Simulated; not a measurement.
Reactions of C$_{2}$H$_{8}$BFSi (`CC([SiH3])BF`).

Isolated molecules relaxed with PBE0-D4/def2-TZVP; ΔE leaves out vibrations. CCSD(T)/CBS adds triple-zeta CCSD(T) − MP2 to the extrapolated MP2 energy (def2 sets, frozen cores). This one scheme is used for every species. Functionals use def2-TZVPP. def2 core potentials past Kr. For I outer-core shells are correlated without core-valence functions, which leaves a few kJ/mol of doubt a bond. One conformer a species, not always the lowest.

```tsv
reaction	CCSD(T)/CBS(def2) (eV)
`CC([SiH3])BF` → `CB[SiH](C)F`	-0.08
`CC([SiH3])BF` + `OC(F)(F)F` → `FBOC(F)(F)F` + `CC[SiH3]`	-1.14
`CC([SiH3])BF` → `BC(F)C[SiH3]`	?
`CC([SiH3])BF` + `O[SiH2]S` → `O[SiH2]SBF` + `CC[SiH3]`	-0.59
`CC([SiH3])BF` → `BC[SiH2]CF`	?
`CC([SiH3])BF` + `OC(Cl)I` → `COC(Cl)I` + `FBC[SiH3]`	0.35
`CC([SiH3])BF` → `BC(C)(F)[SiH3]`	2.58
`CC([SiH3])BF` + `C[CH]([AlH2])CO` → `C[CH]([AlH2])BF` + `CC([SiH3])CO`	-0.23
`CC([SiH3])BF` + H₂ → `FBC[SiH3]` + CH₄	?
```

Q: Fill in the missing values. (Best estimate.)

A: The calculation gave: `CC([SiH3])BF` → `BC(F)C[SiH3]`: +2.56 eV; `CC([SiH3])BF` → `BC[SiH2]CF`: +2.14 eV; `CC([SiH3])BF` + H₂ → `FBC[SiH3]` + CH₄: -0.85 eV.

Largest T1 diagnostic: 0.013, for `O[SiH2]SBF`.

Wall-clock times of runs on species here (2 to 15 atoms): PBE0-D4/def2-TZVPP single point (18 runs), 0.05 to 6.5 s each; PBE0-D4/def2-TZVP vibrational analysis (13 runs), 0.15 s to 5.4 min each. They ran on 2 to 4 threads of various AMD EPYC, Arm Neoverse and Intel Xeon processors (where recorded). Some hosts were shared with other jobs. The program was a development build.
